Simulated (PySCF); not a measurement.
Level of theory: M06-2X/def2-TZVP single points in PySCF, grid level 3; every species was optimised with PBE0-D3(BJ)/def2-SVP. Enthalpies at 298.15 K use unscaled GFN2-xTB harmonic frequencies. These were taken at the GFN2-xTB minima.

**Question.** Rank by C–C bond dissociation enthalpy (kJ/mol), weakest such bond computed, lowest first.
A. 3-methoxypropanal, `COCCC=O` (C4H8O2)
B. `C[CH2][Al]([Cl])[CH2]C` (C4H10AlCl)
C. `C=C[C@H]1C=N1` (C4H5N)
D. diethylsilane, `CC[SiH2]CC` (C4H12Si)

**Answer.** A (327), B (345), D (361), C (443).

Sites or products: `C=C[C@H]1C=N1` (C4H5N): `[CH]=C` + `[CH]1C=N1`; `C[CH2][Al]([Cl])[CH2]C` (C4H10AlCl): CH3• + `[CH2][Al]([Cl])[CH2]C`; 3-methoxypropanal: `[CH2]OC` + `[CH2]C=O`; diethylsilane: CH3• + `[CH2][SiH2]CC`.

Others at the same level:
| molecule | C–C bond dissociation enthalpy (kJ/mol), weakest such bond computed |
| --- | --- |
| tetrahydrofuran-2-carbaldehyde, `O=C[C@@H]1CCCO1` (C5H8O2) | 329 |
| `C=CCC(=O)OC` (C5H8O2) | 334 |
| ethylaluminum dichloride, `C[CH2][Al]([Cl])[Cl]` (C2H5AlCl2) | 351 |
| 1,2-dichloro-2-fluoropropane, `C[C@](F)(Cl)CCl` (C3H5Cl2F) | 365 |

Time and hardware: 8 timed runs behind this (inputs of 10 to 17 atoms) took 5.7 to 20 min of wall time each (median 10 min), on one thread of various Arm Neoverse and Intel Xeon processors. The hosts were shared, so the times are rough.
